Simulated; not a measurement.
Species: Pt4+. Configuration: [Xe] 4f14 5d6. All-electron calculation, Dirac Kohn-Sham, BLYP, spin-unpolarised, spherical densities, point nucleus; open shells fill j = l - 1/2 first. Program: a radial shooting solver on a logarithmic mesh with Libxc functionals.

Normalised radial functions P(r) = r R(r) (large component), r in bohr:

r,5s1/2,4f7/2,6s1/2
0.001007,0.0799,0.0000,0.0331
0.001172,0.0892,0.0000,0.0369
0.001354,0.0987,0.0000,0.0409
0.001576,0.1096,0.0000,0.0454
0.001835,0.1212,0.0000,0.0502
0.002119,0.1327,0.0000,0.0550
0.002467,0.1455,0.0000,0.0602
0.002872,0.1585,0.0000,0.0656
0.003344,0.1714,0.0000,0.0710
0.003862,0.1831,0.0000,0.0758
0.004496,0.1944,0.0000,0.0805
0.005234,0.2038,0.0000,0.0844
0.006044,0.2100,0.0000,0.0869
0.007037,0.2125,0.0000,0.0880
0.008192,0.2095,0.0001,0.0868
0.009461,0.2003,0.0001,0.0829
0.01101,0.1821,0.0002,0.0754
0.01282,0.1538,0.0003,0.0636
0.01481,0.1164,0.0005,0.0482
0.01724,0.0653,0.0008,0.0270
0.02007,0.0028,0.0014,0.0011
0.02318,-0.0652,0.0024,-0.0271
0.02698,-0.1419,0.0041,-0.0589
0.03141,-0.2171,0.0069,-0.0900
0.03628,-0.2782,0.0113,-0.1152
0.04223,-0.3204,0.0186,-0.1326
0.04916,-0.3270,0.0302,-0.1352
0.05678,-0.2900,0.0470,-0.1197
0.0661,-0.1991,0.0738,-0.0818
0.07695,-0.0580,0.1135,-0.0231
0.08958,0.1168,0.1703,0.0494
0.1035,0.2847,0.2444,0.1188
0.1204,0.4220,0.3477,0.1750
0.1402,0.4715,0.4792,0.1942
0.1619,0.4044,0.6287,0.1646
0.1885,0.2061,0.8067,0.0803
0.2195,-0.0886,0.9931,-0.0432
0.2534,-0.3863,1.1605,-0.1657
0.295,-0.6210,1.3061,-0.2580
0.3435,-0.6800,1.3981,-0.2722
0.3967,-0.5289,1.4206,-0.1957
0.4618,-0.1714,1.3710,-0.0329
0.5376,0.3012,1.2530,0.1687
0.6209,0.7410,1.0932,0.3362
0.7228,1.0833,0.8950,0.4276
0.8415,1.2302,0.6897,0.3914
0.9718,1.1828,0.5075,0.2356
1.131,0.9848,0.3427,-0.0242
1.317,0.7160,0.2140,-0.3208
1.521,0.4673,0.1265,-0.5719
1.771,0.2597,0.0661,-0.7490
2.061,0.1238,0.0309,-0.8045
2.4,0.0498,0.0126,-0.7413
2.771,0.0176,0.0047,-0.6025
3.226,0.0048,0.0014,-0.4209
3.756,0.0010,0.0003,-0.2504
4.338,0.0002,0.0001,-0.1297
5.05,0.0000,0.0000,-0.0535
5.879,0.0000,0.0000,-0.0178
6.789,0.0000,0.0000,-0.0050
7.904,0.0000,0.0000,-0.0010

5s1/2: eigenvalue -151.77 eV, 4 radial nodes at r = 0.0202, 0.0811, 0.210, 0.489 bohr, <r> = 0.947 bohr, 90 % of the charge inside 1.35 bohr. 4f7/2: eigenvalue -119.09 eV, 0 radial nodes, <r> = 0.519 bohr, 90 % of the charge inside 0.837 bohr. 6s1/2 (empty): eigenvalue -43.498 eV, 5 radial nodes at r = 0.0202, 0.0809, 0.209, 0.474, 1.12 bohr, <r> = 2.23 bohr, 90 % of the charge inside 3.16 bohr.

Timing: the calculation behind this took 0.19 s of wall time on one thread of Arm Neoverse V2. The host was shared, so the time is rough.
